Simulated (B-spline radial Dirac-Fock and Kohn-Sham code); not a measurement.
M3 emission of Th

System: the Th atom, 1s2 2s2 2p6 3s2 3p6 3d10 4s2 4p6 4d10 4f14 5s2 5p6 5d10 6s2 6p6 6d2 7s2.

Model: a relativistic independent-particle model: LDA orbitals of the hole state, radiative multipoles to third order, Auger rates from the Coulomb interaction with a continuum orbital, Dirac-Fock energies. Program: a radial finite-basis atomic code.

```csv
line,multipole,energy (eV),width (meV),share (%)
M3-M4,E1,560.6,0.154,0.126
M3-M5,E1,719.3,3.12,2.55
M3-N1,E1,2717.4,18.4,15.1
M3-N2,E2,2876.1,0.0607,0.0496
M3-N3,E2,3079.9,0.0510,0.0417
M3-N4,E1,3334.7,8.99,7.35
Mγ (M3-N5),E1,3372.4,67.9,55.6
M3-N6,E2,3708.9,0.155,0.126
M3-N7,E2,3718.1,0.918,0.751
M3-O1,E1,3755.3,4.60,3.76
M3-O4,E1,3959.3,1.88,1.53
M3-O5,E1,3966.1,14.5,11.8
M3-P1,E1,4008.6,0.980,0.801
M3-Q1,E1,4056.8,0.151,0.124
M3-P4,E1,4056.9,0.0402,0.0329
M3-P5,E1,4057.2,0.302,0.247
```

The listed lines hold 100.0 % of the radiative rate. The radiative width is 0.122 eV in the length form and 0.122 eV in the velocity form; the two differ because the transition energies are not eigenvalue differences of the potential that gave the orbitals.

Values without a named source are computed, but for edge energies of neutral atoms, which are taken from tables.
